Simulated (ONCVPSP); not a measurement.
# Pt (Z = 78): what ONCVPSP 4.0.1 does with a changed input

Command:

```bash
oncvpsp.x < Pt.dat > Pt.out
```

Input:

```
# ATOM AND REFERENCE CONFIGURATION
# atsym  z   nc   nv     iexc    psfile
  Pt 78.00    9    5  -001012      upf
#
#   n    l    f
    1    0    2.00
    2    0    2.00
    2    1    6.00
    3    0    2.00
    3    1    6.00
    3    2   10.00
    4    0    2.00
    4    1    6.00
    4    2   10.00
    4    3   13.50
    5    0    2.00
    5    1    6.00
    5    2    9.50
    6    0    1.00
#
# PSEUDOPOTENTIAL AND OPTIMIZATION
# lmax
    3
#
#   l,   rc,      ep,       ncon, nbas, qcut
    0    7.00    0.00    5    9    5.30
    1    1.65    0.00    4    8    8.60
    2    1.60    0.00    4    7    5.60
    3    0.65    0.00    4    8   21.50
#
# LOCAL POTENTIAL
# lloc, lpopt,  rc(5),   dvloc0
    3    5    0.65    0.00
#
# VANDERBILT-KLEINMAN-BYLANDER PROJECTORs
# l, nproj, debl
    0    2    1.90
    1    2    0.60
    2    1    2.30
    3    0    1.20
#
# MODEL CORE CHARGE
# icmod, fcfact, rcfact
    3    4.25    1.60
#
# LOG DERIVATIVE ANALYSIS
# epsh1, epsh2, depsh
   -5.00    5.00    0.04
#
# OUTPUT GRID
# rlmax, drl
    6.00    0.01
#
# TEST CONFIGURATIONS
# ncnf
    4
# nvcnf
#   n    l    f
    5
    4    3   14.00
    5    0    2.00
    5    1    6.00
    5    2    9.00
    6    0    1.00
#
    5
    4    3   14.00
    5    0    2.00
    5    1    6.00
    5    2    9.00
    6    0    0.00
#
    5
    4    3   14.00
    5    0    2.00
    5    1    6.00
    5    2    8.00
    6    0    0.00
#
    6
    4    3   14.00
    5    0    2.00
    5    1    6.00
    5    2    8.00
    6    0    1.00
    6    1    1.00
#
```

This is an input that runs to its end, with one change: rc of l = 0 set to 7.00 bohr. The unchanged file is no sound one. Note: ghosts flagged at negative energy: s at -1050.3 eV, p at -703.6 eV, d at -404.1 eV; GHOST(+) flagged for s at 61.9 eV. A true bound ghost makes a file unfit for plane-wave use.

Task: How does the run end?

Result: The program refuses the input: "test_data: must have rlmax>rcmax".

```
ONCVPSP  (Optimized Norm-Conservinng Vanderbilt PSeudopotential)
scalar-relativistic version 4.0.1

test_data: must have rlmax>rcmax
ERROR: test_data found   1 ERROR; stopping
```
